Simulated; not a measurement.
Hs-, 109 electrons, occupied as [Rn] 5f14 6d7 7s2. Method: scalar-relativistic Kohn-Sham, r2SCAN, spin-unpolarised, spherical densities, finite nucleus; meta-GGA in the generalised Kohn-Sham scheme; Fermi nuclear charge, rms radius 5.97 fm (estimated from 0.836 A^(1/3) + 0.57 fm); hard spherical wall at 3.5 bohr; computed with a radial shooting solver on a logarithmic mesh with Libxc functionals. Some entries of the table are withheld. Estimate them.

orbital  occ.  eigenvalue (hartree)  r(max) (bohr)  <r^2> (bohr^2)
1s          2             -6404.476       0.005801       0.0001598
2s          2             -1281.422        0.03681        0.002333
2p          6             -986.9663        0.03346        0.002341
3s          2             -339.6945            (1)         0.01509
3p          6             -260.4911         0.1132         0.01763
3d         10             -208.4320        0.09364         0.01499
4s          2             -94.45643         0.2348         0.06765
4p          6             -68.73369            (2)         0.08377
4d         10             -48.81249         0.2621         0.09045
4f         14             -29.77848         0.2223             (3)
5s          2             -22.72958            (4)          0.2674
5p          6             -14.33860         0.5352          0.3530
5d         10              -7.21676         0.5903          0.4603
6s          2              -2.97828         0.9569           1.199
6p          6              -0.89575          1.171           1.972
5f         14              -0.66616         0.6690          0.7697
7s          2               0.63195          2.183           4.839
6d          7               0.65150          1.634           3.586
7p          0               1.31609          2.459           5.331
6f          0               1.80452          2.334           5.224
7d          0               2.39512            (5)           5.013

Answer. 
(1) 3s r(max) (bohr): 0.1059
(2) 4p r(max) (bohr): 0.2595
(3) 4f <r^2> (bohr^2): 0.08292
(4) 5s r(max) (bohr): 0.4718
(5) 7d r(max) (bohr): 2.687

Time and hardware: the calculation behind this took 0.22 s on one thread (processor not recorded).
